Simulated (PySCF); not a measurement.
Job file and geometry (Å, from PBE0-D3(BJ)/def2-SVP) of an NMR shielding run on `[CH3][In]([CH3])([CH3])<-[SH2]`, C$_{3}$H$_{11}$InS, GIAO PBE0/pcSseg-1 In:def2-TZVP NMR shielding, core potentials past Kr, else non-relativistic, gas phase (PySCF 2.14.0, density-fitted response routines); density fitting, a coarse starting grid and PySCF grid level 2 are the driver's defaults:

```
$ OMP_NUM_THREADS=1 python probes_run.py task.json out

{"job": {"kind": "nmr", "xc": "PBE0", "basis": {"default": "pcSseg-1", "In": "def2-TZVP"}}, "charge": 0, "multiplicity": 1}
In     0.058543     0.110238    -0.431607
S      0.079987     0.109526     2.502167
H     -1.227116    -0.217424     2.595589
H      0.471749    -1.178539     2.609756
C      2.228013     0.080406    -0.637408
H      2.510252     0.219639    -1.693244
H      2.649736    -0.878876    -0.300794
H      2.693642     0.893095    -0.059326
C     -1.040026     1.986333    -0.594123
H     -1.059808     2.321731    -1.643207
H     -0.554900     2.776811    -0.001232
H     -2.081522     1.877140    -0.255738
C     -1.041734    -1.777455    -0.490408
H     -2.015660    -1.691111     0.016479
H     -0.468905    -2.590393    -0.017109
H     -1.236600    -2.075051    -1.533375
```

**Question.** What does the program print?

**Answer.** 
```
coarse grid: 57136 points
cycle   1  E = -707.6071961996  dE = -3.166e+01  |g| = 2.346e+00  |ddm| = 4.554e+01
cycle   2  E = -677.0084477152  dE =  3.060e+01  |g| = 9.436e+00  |ddm| = 1.983e+01
cycle   3  E = -708.8924534647  dE = -3.188e+01  |g| = 3.454e-01  |ddm| = 1.835e+01
cycle   4  E = -708.8936316323  dE = -1.178e-03  |g| = 3.607e-01  |ddm| = 7.962e-01
cycle   5  E = -708.9231564001  dE = -2.952e-02  |g| = 3.376e-02  |ddm| = 3.576e-01
cycle   6  E = -708.9234252095  dE = -2.688e-04  |g| = 1.471e-02  |ddm| = 5.304e-02
cycle   7  E = -708.9234739762  dE = -4.877e-05  |g| = 2.765e-03  |ddm| = 1.952e-02
cycle   8  E = -708.9234752886  dE = -1.312e-06  |g| = 1.238e-03  |ddm| = 3.711e-03
final grid: 118512 points
cycle   9  E = -708.9235037784  dE =  3.201e-07  |g| = 1.727e-03  |ddm| = 3.566e-03
cycle  10  E = -708.9235029383  dE =  8.401e-07  |g| = 2.483e-03  |ddm| = 4.115e-03
cycle  11  E = -708.9235045701  dE = -1.632e-06  |g| = 8.999e-05  |ddm| = 2.377e-03
cycle  12  E = -708.9235045723  dE = -2.196e-09  |g| = 1.295e-05  |ddm| = 1.362e-04
cycle  13  E = -708.9235045723  dE = -2.979e-11  |g| = 1.814e-06  |ddm| = 1.993e-05
converged SCF energy = -708.9235045723

GIAO shielding tensors (ppm)
atom      isotropic    diamagn.    paramagn.     s11        s22        s33       span
  0 In         nan         nan         nan        nan        nan        nan        nan
  1 S      677.046    1058.357    -381.311    552.834    649.613    828.691    275.857
  2 H       29.663      30.740      -1.077     23.925     26.223     38.841     14.916
  3 H       29.661      30.703      -1.043     23.964     26.050     38.968     15.003
  4 C      192.925     250.926     -58.001    185.982    194.486    198.308     12.326
  5 H       31.582      29.594       1.987     26.118     27.939     40.688     14.570
  6 H       31.444      30.809       0.635     25.874     29.102     39.357     13.482
  7 H       31.349      30.412       0.937     25.824     28.875     39.348     13.524
  8 C      192.897     250.917     -58.020    185.952    194.456    198.284     12.331
  9 H       31.580      29.594       1.987     26.101     27.957     40.683     14.582
 10 H       31.353      30.414       0.939     25.828     28.908     39.323     13.495
 11 H       31.438      30.774       0.665     25.880     29.081     39.354     13.474
 12 C      189.439     251.845     -62.407    180.909    192.062    195.344     14.435
 13 H       31.594      31.513       0.081     26.560     29.178     39.045     12.485
 14 H       31.568      31.495       0.072     26.529     29.138     39.035     12.506
 15 H       31.508      30.070       1.439     26.078     27.769     40.678     14.599
```

**Question.** Turn these shieldings into chemical shifts. Chemical shifts δ = σref − σ; ³³S (σref 495.66) vs CS2; ¹H (σref 31.27) and ¹³C (σref 184.41) against TMS, all at this level.

**Answer.** Averaging equivalent atoms: S 1: -181; H 2/3: 1.61; H 5/6/7/9/10/11/13/14/15: -0.22; C 4/8/12: -7.3 ppm. No reference was computed at this level for In. 

In is described by an effective core potential, so it has no shielding of its own here; spin–orbit effects on the atoms bonded to it, which can be large, are absent, and the values of these neighbours are rough.

Size and cost of the density-fitted run: 180 basis functions, 110 s wall time (76 s CPU) on 1 thread of an Intel Xeon, shared host; peak memory 1 GiB.
